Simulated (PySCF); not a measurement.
Species: 2-dimethylaminophenol, C₈H₁₁NO.
Bonds: C1–N2, N2–C3, N2–C4, C4–C5 (aromatic), C5–C6 (aromatic), C6–C7 (aromatic), C7–C8 (aromatic), C8–C9 (aromatic), C9–O10, C4–C9 (aromatic). Hydrogens: H11, H12, H13 on C1; H14, H15, H16 on C3; H17 on C5; H18 on C6; H19 on C7; H20 on C8; H21 on O10.

Method: PySCF 2.14.0, PBE0-D3(BJ)/def2-SVP geometry optimisation, gas phase; density fitting, grid level 1; the optimiser is geomeTRIC in internal coordinates, started from a GFN2-xTB structure.

Step 0: E = -11990.1026 eV
```
atom  x, y, z in Å  |  force x, y, z in eV/Å
C1     -1.6683   -0.7243   -0.3401    0.172   0.294   0.235
N2     -0.8626    0.2569    0.3692    0.137  -0.210   0.110
C3     -1.5643    0.8041    1.5103    0.242  -0.050  -0.545
C4      0.4719   -0.1756    0.6155   -0.432   0.261  -0.196
C5      0.9366   -0.6551    1.8308   -0.044   0.003  -0.052
C6      2.2615   -1.0317    1.9773    0.045  -0.068   0.162
C7      3.1321   -0.9395    0.9068   -0.024  -0.006  -0.021
C8      2.6892   -0.4512   -0.3098   -0.073   0.016  -0.073
C9      1.3686   -0.0565   -0.4575   -0.328   0.358  -0.767
O10     0.9492    0.4584   -1.6440    0.248  -0.311   0.336
H11    -1.0997   -1.1510   -1.1643    0.155  -0.117  -0.314
H12    -1.9928   -1.5456    0.3150   -0.078  -0.261   0.167
H13    -2.5563   -0.2309   -0.7389   -0.330   0.071  -0.177
H14    -2.4324    1.3555    1.1457   -0.322   0.188  -0.002
H15    -0.9068    1.4931    2.0371    0.144   0.256   0.224
H16    -1.9186    0.0366    2.2124   -0.093  -0.224   0.237
H17     0.2618   -0.7401    2.6692   -0.304  -0.022   0.336
H18     2.6079   -1.4039    2.9298    0.159  -0.155   0.411
H19     4.1633   -1.2374    1.0195    0.464  -0.136   0.043
H20     3.3556   -0.3536   -1.1522    0.289   0.076  -0.390
H21     0.0609    0.8195   -1.4996   -0.029   0.038   0.274
```

Step 1: E = -11990.1705 eV
```
atom  x, y, z in Å  |  force x, y, z in eV/Å
C1     -1.6579   -0.7766   -0.3199   -0.025  -0.077  -0.102
N2     -0.8621    0.2384    0.3476   -0.004   0.049   0.050
C3     -1.5649    0.8634    1.4416   -0.038   0.001   0.149
C4      0.4696   -0.1832    0.6209    0.064  -0.013  -0.040
C5      0.9286   -0.6914    1.8336   -0.071   0.013   0.050
C6      2.2632   -1.0747    1.9753    0.007  -0.039   0.065
C7      3.1325   -0.9661    0.8926    0.084  -0.022  -0.008
C8      2.6937   -0.4454   -0.3234    0.054  -0.001  -0.074
C9      1.3696   -0.0366   -0.4566   -0.059   0.057   0.118
O10     0.9169    0.5331   -1.5826    0.066   0.024  -0.131
H11    -1.1061   -1.1744   -1.1849   -0.028   0.006   0.028
H12    -1.9143   -1.6261    0.3473    0.030   0.040  -0.006
H13    -2.5978   -0.3346   -0.6887    0.021   0.004   0.015
H14    -2.4610    1.3819    1.0649    0.019  -0.018  -0.019
H15    -0.9170    1.6049    1.9316   -0.015  -0.011  -0.033
H16    -1.9038    0.1380    2.2130    0.018   0.050  -0.030
H17     0.2402   -0.7845    2.6778    0.020  -0.007  -0.028
H18     2.6208   -1.4615    2.9326   -0.012  -0.004  -0.024
H19     4.1771   -1.2726    0.9984   -0.037   0.004  -0.003
H20     3.3703   -0.3238   -1.1727   -0.013   0.008   0.035
H21     0.0593    0.9192   -1.3163   -0.081  -0.065  -0.013
```

**Question.** Estimate the geometry and energy of step 2. (The exact step hangs on the optimiser's Hessian estimate; all steps are aligned on step 1, rigid shifts and turns removed.)

**Answer.** E = -11990.1717 eV, largest force 0.112 eV/Å
```
atom  x, y, z in Å  |  force x, y, z in eV/Å
C1     -1.6613   -0.7625   -0.3221   -0.045  -0.019   0.030
N2     -0.8607    0.2453    0.3534    0.018  -0.023  -0.071
C3     -1.5545    0.8647    1.4587   -0.011   0.013  -0.008
C4      0.4730   -0.1804    0.6132   -0.035   0.058   0.030
C5      0.9215   -0.6969    1.8267    0.071  -0.014  -0.013
C6      2.2554   -1.0821    1.9764   -0.012   0.011  -0.004
C7      3.1350   -0.9514    0.9031    0.007   0.010  -0.003
C8      2.7041   -0.4209   -0.3126    0.006  -0.012  -0.039
C9      1.3753   -0.0282   -0.4620   -0.039  -0.058   0.087
O10     0.9217    0.5037   -1.6084   -0.038  -0.015   0.042
H11    -1.1185   -1.1517   -1.1952    0.003  -0.013   0.002
H12    -1.9098   -1.6166    0.3400   -0.001  -0.012  -0.011
H13    -2.6035   -0.3151   -0.6763   -0.003  -0.001   0.004
H14    -2.4529    1.3819    1.0872   -0.001  -0.004  -0.005
H15    -0.9034    1.6066    1.9415    0.001   0.005  -0.016
H16    -1.8864    0.1403    2.2317    0.010   0.000  -0.010
H17     0.2254   -0.8005    2.6622    0.000   0.000  -0.011
H18     2.6039   -1.4838    2.9301    0.002  -0.005  -0.004
H19     4.1788   -1.2548    1.0146    0.001   0.003  -0.003
H20     3.3881   -0.2907   -1.1533    0.005   0.000   0.000
H21     0.0256    0.8206   -1.3766    0.063   0.074   0.002
```

The energy changes by -0.0012 eV. The first-order estimate −F·Δx gives -0.0160 eV and the mean of the old and new forces, exact on a quadratic surface, -0.0012 eV. The step makes an angle of 75° with the force vector and moves no atom by more than 0.120 Å.

What follows is the cost of the whole optimisation. The run took 4.6 min wall on one thread, Arm Neoverse V2 (shared host).
